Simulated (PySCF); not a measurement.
FGe, charge +1, singlet, geometry from GFN2-xTB (a state made from the parent by changing its charge); PySCF with WB97X-V/def2-TZVP.

Here is a job for PySCF.
```python
from pyscf import gto, scf, dft

mol = gto.M(
    atom='''
F    -0.00000000   -0.00000000   -1.32970099
Ge    0.00000000    0.00000000    0.37397840
''',
    basis='def2-tzvp',
    charge=1,
    verbose=4,
)

mf = dft.RKS(mol)
mf.xc = 'wb97x_v'
mf.grids.atom_grid = (99, 590)
mf.grids.prune = None
mf.kernel()
```

Task: Predict the main parts of the log of this PySCF run.

Result: 
```
PySCF version 2.14.0

[INPUT] verbose = 4
[INPUT] num. atoms = 2
[INPUT] num. electrons = 40
[INPUT] charge = 1
[INPUT] spin (= nelec alpha-beta = 2S) = 0
[INPUT] symmetry False subgroup None
[INPUT] Mole.unit = angstrom
[INPUT] Symbol           X                Y                Z      unit          X                Y                Z       unit  Magmom
[INPUT]  1 F      0.000000000000   0.000000000000  -1.329700990000 AA    0.000000000000   0.000000000000  -2.512770698663 Bohr   0.0
[INPUT]  2 Ge     0.000000000000   0.000000000000   0.373978400000 AA    0.000000000000   0.000000000000   0.706716752503 Bohr   0.0

nuclear repulsion = 89.4552329737111
number of shells = 27
number of NR pGTOs = 146
number of NR cGTOs = 79
basis = def2-tzvp
ecp = {}

******** <class 'pyscf.dft.rks.RKS'> ********
method = RKS
initial guess = minao
damping factor = 0
level_shift factor = 0
DIIS = <class 'pyscf.scf.diis.CDIIS'>
diis_start_cycle = 1
diis_space = 8
diis_damp = 0
SCF conv_tol = 1e-09
SCF conv_tol_grad = None
SCF max_cycles = 50
direct_scf = True
direct_scf_tol = 1e-13
XC library pyscf.dft.libxc version 7.1.2
    S. Lehtola, C. Steigemann, M. J. T. Oliveira, and M. A. L. Marques,  SoftwareX 7, 1–5 (2018)
XC functionals = wb97x_v
    N. Mardirossian and M. Head-Gordon,  Phys. Chem. Chem. Phys. 16, 9904–9924 (2014)
radial grids:
    Treutler-Ahlrichs [JCP 102, 346 (1995); DOI:10.1063/1.469408] (M4) radial grids

becke partition: Becke, JCP 88, 2547 (1988); DOI:10.1063/1.454033
pruning grids: None
grids dens level: 3
symmetrized grids: False
atomic radii adjust function: <function treutler_atomic_radii_adjust>
User specified grid scheme (99, 590)
** Following is NLC and NLC Grids **
NLC functional = wb97x_v
radial grids:
    Treutler-Ahlrichs [JCP 102, 346 (1995); DOI:10.1063/1.469408] (M4) radial grids

becke partition: Becke, JCP 88, 2547 (1988); DOI:10.1063/1.454033
pruning grids: <function nwchem_prune>
grids dens level: 3
symmetrized grids: False
atomic radii adjust function: <function treutler_atomic_radii_adjust>
small_rho_cutoff = 0
Set gradient conv threshold to 3.16228e-05
Initial guess from minao.
tot grids = 116824
tot grids = 34904
init E= -2175.90604262216
  HOMO = -0.403529034243903  LUMO = -0.0669907836140507  gap/eV = 9.15767
cycle= 1 E= -2176.26737571563  delta_E= -0.361  |g|= 0.869  |ddm|= 1.23
  HOMO = -0.645922930056699  LUMO = -0.328276140407473  gap/eV = 8.64361
cycle= 2 E= -2176.17618813589  delta_E= 0.0912  |g|= 1.28  |ddm|= 1.16
  HOMO = -0.761828998116975  LUMO = -0.304179081708666  gap/eV = 12.45329
cycle= 3 E= -2176.37774771281  delta_E= -0.202  |g|= 0.145  |ddm|=  0.5
  HOMO = -0.743277828163569  LUMO = -0.291249087220108  gap/eV = 12.30033
cycle= 4 E= -2176.37978990524  delta_E= -0.00204  |g|= 0.0383  |ddm|= 0.068
  HOMO = -0.741206138838127  LUMO = -0.284298895146562  gap/eV = 12.43308
cycle= 5 E= -2176.38000256666  delta_E= -0.000213  |g|= 0.00423  |ddm|= 0.03
  HOMO = -0.740794760115816  LUMO = -0.283792781364034  gap/eV = 12.43566
cycle= 6 E= -2176.38000813047  delta_E= -5.56e-06  |g|= 0.00144  |ddm|= 0.00687
  HOMO = -0.740707989700622  LUMO = -0.283820633033442  gap/eV = 12.43254
cycle= 7 E= -2176.38000883688  delta_E= -7.06e-07  |g|= 0.000425  |ddm|= 0.00195
  HOMO = -0.740700438713162  LUMO = -0.283866125919283  gap/eV = 12.43109
cycle= 8 E= -2176.38000892247  delta_E= -8.56e-08  |g|= 6.16e-05  |ddm|= 0.000647
  HOMO = -0.740698963181317  LUMO = -0.283868658710231  gap/eV = 12.43099
cycle= 9 E= -2176.38000892581  delta_E= -3.34e-09  |g|= 9.01e-06  |ddm|= 0.000135
  HOMO = -0.740697455903332  LUMO = -0.283868252700601  gap/eV = 12.43096
cycle= 10 E= -2176.38000892586  delta_E= -4.55e-11  |g|= 1.15e-06  |ddm|= 1.88e-05
  HOMO = -0.740697359840613  LUMO = -0.283868062757789  gap/eV = 12.43096
Extra cycle  E= -2176.38000892586  delta_E= -2.73e-12  |g|= 8.48e-07  |ddm|= 1.74e-06
converged SCF energy = -2176.38000892586
```
